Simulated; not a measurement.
Results of a calculation; reference values are marked as such.
All-electron atom: Cr XXIV in 2p1 (not the ground configuration).

Code: a radial shooting solver on a logarithmic mesh with Libxc functionals. Model: non-relativistic Kohn-Sham, revPBE, spin-polarised, spherical densities, point nucleus; open shells are filled with parallel spins first.

Energy parts (eV):
| part | energy |
|---|---|
| total | -1958.677 |
| kinetic | 1958.393 |
| electron-nucleus | -3917.608 |
| Hartree | 59.309 |
| exchange-correlation | -58.771 |

Orbitals (lengths in bohr, moments of r in powers of bohr; r(max) is where P^2 peaks):
orbital,occ.,eigenvalue (eV),<r^4>,r(max)
1s up,0,-7749.738,0.00006899,0.04188
2p up,1,-1915.350,0.005081,0.1666
3p up,0,-835.1532,0.1492,0.5025

The highest occupied level is 2p up at -1915.3 eV. The configuration is held as typed, so some empty levels lie below it. Virial ratio -V/T = 2.00014. The density falls to 0.001 e/bohr^3 at r = 0.68 bohr.

Cost: the run behind this took 0.03 s on one thread (processor not recorded).
